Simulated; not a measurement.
Coherent X-ray form factor from a spherical all-electron density. Method: scalar-relativistic Kohn-Sham, exchange-only LDA, spin-polarised, spherical densities, point nucleus; computed with a radial shooting solver on a logarithmic mesh with Libxc functionals.

sin(theta)/lambda (1/angstrom)  f0 (electrons)
0.05                                    51.948
0.1                                     51.792
0.15                                    51.534
0.2                                     51.177
0.25                                    50.722
0.3                                     50.174
0.4                                     48.820
0.5                                     47.158
0.6                                     45.243
0.8                                     40.887
1                                       36.228
1.25                                    30.611
1.5                                     25.744
2                                       18.991

The species is in the configuration that NIST lists as its ground one. Which atom or ion scatters so?

Answer. The berkelium ion Bk45+, [Kr] 4d10 4f6. Extrapolating in s^2 from the first two rows gives f0(0) = 52.0, near the electron count 52; among species with that count, the fall with angle is slower the higher Z, and the table is that of Z = 97; from so few rows the species is fixed only to a neighbour or two.

The run behind this took 0.21 s of wall time on one thread (processor not recorded).
